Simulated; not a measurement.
Isolated molecules relaxed with PBE0-D4/def2-TZVP; ΔE leaves out vibrations. CBS: MP2 limit from def2 TZ/QZ plus the TZ coupled-cluster correction, frozen cores. Functionals use def2-TZVPP. B3LYP here is the variant with VWN-RPA as its local correlation; programs differ in this. One conformer a species, not always the lowest.

Consider the formal exchange of groups at a B–O bond: `N[SiH2]CBO` + `Clc1ccc2ccccc2c1` → `N[SiH2]CBCl` + `Oc1ccc2ccccc2c1`.

```csv
level,ΔE (kJ/mol),difference from CCSD(T)/CBS
PBE-D4,36.6,-8.4
r2SCAN-D4,36.0,-9.0
PBE0-D4,36.6,-8.4
B3LYP-D4,42.2,-2.8
ωB97X-V,39.6,-5.4
ωB97M-V,41.3,-3.7
B2PLYP,45.0,0.0
PBE,36.7,-8.3
r2SCAN,35.9,-9.1
PBE0,36.7,-8.3
B3LYP,42.4,-2.6
HF/def2-TZVPP,40.1,-4.9
MP2/def2-TZVPP,49.2,4.2
SCS-MP2/def2-TZVPP,49.3,4.3
CCSD/def2-TZVPP,43.6,-1.4
CCSD(T)/def2-TZVPP,44.2,-0.8
HF/def2-QZVPP,40.5,-4.5
MP2/def2-QZVPP,49.8,4.8
SCS-MP2/def2-QZVPP,49.9,4.9
HF/CBS(def2),40.6,-4.4
MP2/CBS(def2),50.0,5.0
CCSD/CBS(def2),44.4,-0.6
CCSD(T)/CBS,45.0,0
```

Largest T1 diagnostic among the species: 0.012.

In def2-TZVPP, CCSD(T) changes the Hartree–Fock value by +4.0 kJ/mol (the triples alone add +0.5 kJ/mol) and MP2 changes it by +9.1 kJ/mol.

CCSD(T)/CBS has its own doubt, a few kJ/mol and more with outer-core shells, so smaller differences from it don't rank the levels.

Wall times of runs on species here (12 to 19 atoms): PBE0-D4/def2-TZVPP single point (4 runs), 2.6 to 6 s each on 4 threads, plus one NVIDIA H100 GPU for 2 of the runs; PBE0-D4/def2-TZVP vibrational analysis, 3.1 min on 4 threads. They ran on various AMD EPYC, Arm Neoverse and Intel Xeon processors. The hosts and some GPUs were shared with other jobs. The program was a development build.
